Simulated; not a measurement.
`C[O][Ga]([CH3])[SH]` and `C[O][Ga]([CH3])[F]` differ in one atom or group.

PBE0-D4/def2-TZVP geometries, multiplicity 1. Each molecule was computed in one conformer, which needn't be the lowest.

Outer-core shells of Ga are correlated without core-valence functions. Scalar relativity is left out up to krypton. Spin–orbit coupling is left out.

```
                                            property  `C[O][Ga]([CH3])[SH]`
                HOMO–LUMO gap (PBE0/def2-TZVPP) / eV                   6.98
vertical ionisation energy (CCSD(T)/def2-TZVPP) / eV                   9.62
             HOMO–LUMO gap (ωB97M-V/def2-TZVPP) / eV                  10.88
                 HOMO energy (B3LYP/def2-TZVPP) / eV                  -7.09
                   LUMO energy (PBE/def2-TZVPP) / eV                  -1.15
               LUMO energy (ωB97M-V/def2-TZVPP) / eV                   1.31
```

(1) What does the change do to each property? (Estimate.)

## Answers

(1) The program gave:
```csv
property,`C[O][Ga]([CH3])[F]`,shift
HOMO–LUMO gap (PBE0/def2-TZVPP) / eV,7.67,0.69
vertical ionisation energy (CCSD(T)/def2-TZVPP) / eV,10.49,0.87
HOMO–LUMO gap (ωB97M-V/def2-TZVPP) / eV,11.73,0.85
HOMO energy (B3LYP/def2-TZVPP) / eV,-7.79,-0.70
LUMO energy (PBE/def2-TZVPP) / eV,-1.27,-0.12
LUMO energy (ωB97M-V/def2-TZVPP) / eV,1.29,-0.02
```

B3LYP here is the variant with VWN-RPA as its local correlation; programs differ in this.

Positive LUMOs are unbound, so they and the gaps depend on the basis.

Wall times of runs on species here (11 to 12 atoms): PBE0-D4/def2-TZVPP single point (2 runs), 6 to 18 s each on 2 threads, plus one NVIDIA H100 GPU for one of the runs; PBE0-D4/def2-TZVP vibrational analysis (2 runs), 88 s to 3.4 min each on one NVIDIA H100 GPU, with 2 threads. The processor was AMD EPYC 7R13 (where recorded). Some hosts and some GPUs were shared with other jobs. The program was a development build.
